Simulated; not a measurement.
A nudged elastic band was laid between two geometries of C₂H₁₁NSi₂ (16 atoms, charge 0, multiplicity 1).

Theory: RKS PBE0-D4/def2-SVP.

```json
{
 "movable images": "7",
 "climbing image": "yes",
 "spring": "5.0 eV/Å²",
 "optimiser": "quadratic models (default)",
 "start path": "IDPP",
 "force threshold": "0.05 eV/Å",
 "iteration limit": "55",
 "end points": "relaxed"
}
```

First end point:

```xyz
16
Properties=species:S:1:pos:R:3
C 0.491 1.759 -0.703
N 1.497 1.087 0.075
C 1.473 -0.358 0.016
Si 0.018 -1.290 0.861
Si -2.102 -0.916 -0.079
H 0.604 2.848 -0.602
H 0.619 1.517 -1.772
H -0.562 1.509 -0.440
H 1.488 1.410 1.038
H 2.395 -0.756 0.475
H 1.518 -0.675 -1.041
H 0.301 -2.762 0.795
H -0.029 -0.900 2.310
H -2.007 -0.891 -1.574
H -2.668 0.394 0.374
H -3.061 -1.998 0.310
```

Last end point:

```xyz
16
Properties=species:S:1:pos:R:3
C 0.207 1.947 -0.054
N 1.287 1.214 0.550
C 1.511 -0.114 0.025
Si 0.212 -1.482 0.399
Si -1.912 -1.146 -0.546
H 0.130 2.946 0.402
H 0.409 2.095 -1.128
H -0.796 1.470 0.022
H 1.192 1.193 1.561
H 2.474 -0.499 0.405
H 1.638 -0.051 -1.071
H 0.741 -2.789 -0.112
H 0.054 -1.605 1.887
H -2.688 -2.426 -0.606
H -1.776 -0.617 -1.941
H -2.705 -0.158 0.252
```

(1) What changes between the two ends?

(2) Give the energies along the band, and the barrier.

(3) What is the geometry of the highest image?

(4) What are the harmonic wavenumbers there?

Results:

(1) No bond is made or broken. The dihedral C3–Si4–Si5–H16 goes from 161 to -79°. The two ends are copies of one structure, up to a mirror image or an exchange of like atoms.

(2) The run converged. The highest image is number 5 of 0 to 8, 0.048 eV above the ends, which have the same energy within 2 meV. A vibrational analysis at the climbing image gives one clearly imaginary mode, 93i cm⁻¹: a first-order saddle point.

| image | path coordinate (Å) | energy (eV) | dihedral C3–Si4–Si5–H16 (°) |
| --- | --- | --- | --- |
| 0 | 0.00 | 0.000 | 161 |
| 1 | 0.71 | 0.007 | 166 |
| 2 | 1.41 | 0.019 | 175 |
| 3 | 2.12 | 0.032 | -171 |
| 4 | 2.82 | 0.043 | -155 |
| 5 | 3.53 | 0.048 | -136 |
| 6 | 4.31 | 0.033 | -115 |
| 7 | 5.10 | 0.008 | -95 |
| 8 | 5.89 | 0.000 | -79 |

(3) 
```xyz
16
Properties=species:S:1:pos:R:3
C 0.265 1.934 0.221
N 1.464 1.171 0.449
C 1.479 -0.148 -0.146
Si 0.111 -1.389 0.407
Si -1.947 -1.163 -0.720
H 0.354 2.925 0.690
H 0.123 2.095 -0.861
H -0.671 1.466 0.602
H 1.661 1.109 1.444
H 2.450 -0.627 0.072
H 1.445 -0.053 -1.247
H 0.597 -2.789 0.180
H -0.113 -1.222 1.882
H -2.121 -2.240 -1.746
H -2.028 0.154 -1.427
H -3.090 -1.245 0.243
```

(4) 93i, 79, 94, 161, 202, 281, 361, 400, 432, 501, 548, 638, 677, 736, 769, 830, 890, 921, 932, 941, 983, 1103, 1142, 1227, 1257, 1298, 1419, 1440, 1465, 1472, 1505, 2192, 2202, 2214, 2222, 2224, 2937, 3041, 3082, 3105, 3146, 3582 cm⁻¹.

Time of the run: 6.1 min on 2 threads of Arm Neoverse V1 (shared host), peak memory 0.34 GiB.
